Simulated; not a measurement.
H4Al2F2O4, singlet, at a GFN2-xTB geometry (such geometries of metal compounds can be far from the true shape); MP2/STO-3G.

The input:
Input:
```yaml
crystal:
  periodic: [false, false, false]
  atoms:
    - {symbol: Al, position_ang: [1.35802016, 0.01634405, -0.02034823]}
    - {symbol: Al, position_ang: [-1.35802016, -0.01634405, 0.02034823]}
    - {symbol: F, position_ang: [-0.01434739, 1.19837546, 0.00502590]}
    - {symbol: O, position_ang: [2.07830970, 0.01884421, 1.43971609]}
    - {symbol: H, position_ang: [2.36678436, 0.01854016, 2.33571943]}
    - {symbol: O, position_ang: [2.09992097, 0.03132440, -1.47436273]}
    - {symbol: H, position_ang: [2.17978210, 0.03621964, -2.41360397]}
    - {symbol: F, position_ang: [0.01434739, -1.19837546, -0.00502590]}
    - {symbol: O, position_ang: [-2.09992097, -0.03132440, 1.47436273]}
    - {symbol: H, position_ang: [-2.17978210, -0.03621964, 2.41360397]}
    - {symbol: O, position_ang: [-2.07830970, -0.01884421, -1.43971609]}
    - {symbol: H, position_ang: [-2.36678436, -0.01854016, -2.33571943]}
basis:
  gaussian:
    orbitals: STO-3G
magnetization: {spin_polarized: false}
correlation: {method: mp2}
```

**Question.** Predict the main parts of the log of this run.

**Answer.** 
```
Functional definition: HF
687 factors; integrals over basis functions are off by at most 7.3e-5 eV
mean field evaluation 1: about -26445.5514 eV, gradient 4.3e1 eV
mean field evaluation 2: about -26445.6539 eV, gradient 4.3e1 eV
mean field evaluation 4: about -26451.3648 eV, gradient 1.2e0 eV
mean field evaluation 8: about -26451.3680 eV, gradient 2.9e-4 eV
mean field -26451.36803420 eV, -972.0698458758 hartree, gradient 1.5e-6 eV, S^2 0.000000; 0 other end points of the search recorded, 0 dependent functions left out
16 core orbitals not correlated
reference -26451.36803420 eV, -972.0698458758 hartree; 24, 24 occupied and 12, 12 virtual orbitals, 687 factors
second order -5.05654537 eV of doubles, -0.00000000 eV of singles
Total energy: -26456.42457958 eV, -972.2556704908 hartree
```
